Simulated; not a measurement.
Q: Name a neutral molecule of C, F, Si and H with LUMO energy (ωB97M-V/def2-TZVPP) between 1.15 and 1.45 eV and LUMO energy (B3LYP/def2-TZVPP) between -1.25 and -0.95 eV (PBE0-D4/def2-TZVP geometry).

A: `CC(F)=C=C[SiH3]` (1.33 eV, -1.00 eV); `FC1C=C1[SiH3]` (1.19 eV, -1.15 eV); `CC1(F)C=C1[SiH3]` (1.25 eV, -1.07 eV); `F[Si]1(F)C=C1` (1.39 eV, -1.05 eV). Other molecules can fit too; these were computed, each in one conformer that needn't be the lowest.

B3LYP here is the variant with VWN-RPA as its local correlation; programs differ in this.

Wall-clock time of a run on species here: PBE0-D4/def2-TZVP vibrational analysis, 6.1 min. It ran on 2 threads of AMD EPYC. Shared host; development build.
